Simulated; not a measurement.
```xyz
14

C     0.045    2.637   -1.510
Zn    0.016    0.968   -0.556
N    -0.011   -0.634    0.362
Si    0.040   -0.580    2.079
Si   -0.086   -2.086   -0.553
H     0.141    3.472   -0.813
H    -0.877    2.770   -2.081
H     0.887    2.670   -2.203
H     1.232   -1.281    2.636
H    -1.165   -1.194    2.706
H     0.104    0.849    2.507
H    -0.092   -1.733   -2.004
H    -1.316   -2.879   -0.269
H     1.082   -2.979   -0.302
```

Charge 0, multiplicity 1.

Problem. List the CAM-B3LYP/def2-TZVPP orbital energies in eV (the Gaussian-basis code of the program). (Estimate.)

Solution. The calculation gave: Occupied: -9451.87, -1800.95, -1800.95, -1150.99, -1014.43, -1014.42, -1014.34, -390.62, -278.44, -145.47, -145.47, -133.89, -100.81, -100.81, -100.80, -100.79, -100.78, -100.78, -90.20, -90.17, -90.02, -24.25, -20.81, -17.16, -16.57, -16.16, -16.10, -16.10, -16.00, -15.15, -12.67, -12.62, -12.60, -11.96, -11.84, -10.77, -10.72, -10.34, -9.61, -8.64. Lowest empty: 0.29, 0.73, 0.77, 1.69, 2.01, 2.38, 2.41, 2.55.
